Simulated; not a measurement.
Rg, 111 electrons, occupied as [Rn] 5f14 6d10 7s1 (a chosen configuration; the ground configuration is not known).

All-electron calculation, scalar-relativistic Kohn-Sham, PBE, spin-polarised, spherical densities, finite nucleus; open shells are filled with parallel spins first (spin-orbit coupling, left out, can overturn this in heavy ions); Fermi nuclear charge, rms radius 6.05 fm (estimated from 0.836 A^(1/3) + 0.57 fm); hard spherical wall at 5 bohr. Program: a radial shooting solver on a logarithmic mesh with Libxc functionals.

Energy parts (eV):
| part | energy |
|---|---|
| total | -1245766.57 |
| kinetic | 1635554.98 |
| electron-nucleus | -3308807.40 |
| Hartree | 445746.21 |
| exchange-correlation | -18260.36 |

Orbitals (lengths in bohr, moments of r in powers of bohr):
orbital,occ.,eigenvalue (eV),<r^2>
1s up,1,-187478.3,0.0001453
1s down,1,-187478.3,0.0001453
2s up,1,-37985.10,0.002114
2s down,1,-37985.10,0.002114
2p up,3,-28730.34,0.002181
2p down,3,-28730.33,0.002181
3s up,1,-10145.86,0.01374
3s down,1,-10145.85,0.01374
3p up,3,-7673.373,0.01639
3p down,3,-7673.365,0.01639
3d up,5,-6141.158,0.01399
3d down,5,-6141.151,0.01399
4s up,1,-2874.127,0.06143
4s down,1,-2874.117,0.06143
4p up,3,-2073.813,0.07744
4p down,3,-2073.800,0.07744
4d up,5,-1490.664,0.08355
4d down,5,-1490.651,0.08355
4f up,7,-945.0674,0.07576
4f down,7,-945.0547,0.07576
5s up,1,-730.7812,0.2380
5s down,1,-730.7667,0.2380
5p up,3,-465.4738,0.3188
5p down,3,-465.4558,0.3188
5d up,5,-254.3877,0.4112
5d down,5,-254.3607,0.4112
6s up,1,-123.8777,1.008
6s down,1,-123.8486,1.008
5f up,7,-61.1642,0.6218
5f down,7,-61.1315,0.6215
6p up,3,-54.2735,1.620
6p down,3,-54.1943,1.613
7s up,1,-6.9250,6.318
7s down,0,-6.2355,6.322
6d up,5,-4.8937,3.821
6d down,5,-4.4772,3.764
7p up,0,3.8837,9.115
7p down,0,4.5317,9.171
7d up,0,16.8098,10.63
7d down,0,17.2206,10.71
6f up,0,17.5380,10.05
6f down,0,18.1521,10.11

The highest occupied level is 6d down at -4.477 eV. The configuration is held as typed, so some empty levels lie below it. Spin moment in Bohr magnetons: 1. The spin density at the nucleus is 1575 e/bohr^3 (1s 5, 2s 2, 3s 0, 4s -0, 5s 1, 6s 2, 7s 1565). Summed over all electrons, <r^2> = 73.93 bohr^2, which gives a Langevin (diamagnetic) susceptibility term of -58.6 x 10^-6 cm^3/mol. The electron density at the nucleus is 3.697e+07 e/bohr^3 (large components only).

The run behind this took 0.39 s of wall time on one thread (processor not recorded).
